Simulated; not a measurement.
Ti, configuration [Ar] 3d2 4s2 (the NIST ground configuration). All-electron calculation, scalar-relativistic Kohn-Sham, exchange-only LDA, spin-polarised, spherical densities, finite nucleus; open shells are filled with parallel spins first; Fermi nuclear charge, rms radius 3.5921 fm. Program: a radial shooting solver on a logarithmic mesh with Libxc functionals.

Normalised radial functions P(r) = r R(r), r in bohr:

r	3s up	3d up
0.002278	0.0500	0.0000
0.003014	0.0649	0.0000
0.00402	0.0842	0.0000
0.005319	0.1078	0.0000
0.007095	0.1376	0.0000
0.009387	0.1720	0.0000
0.01252	0.2122	0.0001
0.01657	0.2538	0.0003
0.0221	0.2937	0.0006
0.02924	0.3210	0.0013
0.03899	0.3231	0.0028
0.05159	0.2820	0.0059
0.06881	0.1766	0.0124
0.09105	0.0034	0.0250
0.1205	-0.2243	0.0483
0.1607	-0.4573	0.0906
0.2126	-0.5816	0.1580
0.2835	-0.4855	0.2614
0.3752	-0.1213	0.3945
0.5004	0.4384	0.5488
0.6621	0.9246	0.6825
0.883	1.1076	0.7595
1.168	0.9216	0.7487
1.558	0.5445	0.6560
2.062	0.2299	0.5160
2.75	0.0621	0.3571
3.639	0.0105	0.2173
4.814	0.0009	0.1110
6.421	0.0000	0.0439
8.496	0.0000	0.0132
11.33	0.0000	0.0026
14.99	0.0000	0.0003

3s up: eigenvalue -61.719 eV, 2 radial nodes at r = 0.0915, 0.401 bohr, <r> = 1.01 bohr, 90 % of the charge inside 1.52 bohr. 3d up: eigenvalue -4.014 eV, 0 radial nodes, <r> = 1.61 bohr, 90 % of the charge inside 2.86 bohr.

The run behind this took 0.21 s of wall time on one thread of Arm Neoverse N1. The host was shared with other jobs.
